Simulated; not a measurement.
Results of a calculation; reference values are marked as such.
Coulomb parameter of the 5f shell of the americium ion Am+ in the model configuration [Rn] 5f5 6d2 7s1, as a second difference U = [E(n + 0.5) + E(n - 0.5) - 2 E(n)] / (0.5)^2 with all orbitals relaxed. "Bare": the charge of the atom changes with n. "Screened": the 6d shell takes up the change at fixed total charge, which measures U(5f,5f) + U(6d,6d) - 2 U(5f,6d). Level of theory: scalar-relativistic Kohn-Sham, r2SCAN, spin-unpolarised, spherical densities, finite nucleus; meta-GGA in the generalised Kohn-Sham scheme; Fermi nuclear charge, rms radius 5.9048 fm (a radial shooting solver on a logarithmic mesh with Libxc functionals). Estimate both.

Answer. U(bare) = 12.250 eV, U(screened by 6d) = 2.704 eV, against the Slater integral F0(5f,5f) = 20.338 eV with frozen orbitals.

Run times: 5 timed runs behind this took 0.21 to 0.24 s of wall time each (median 0.23 s), on one thread (processor not recorded).
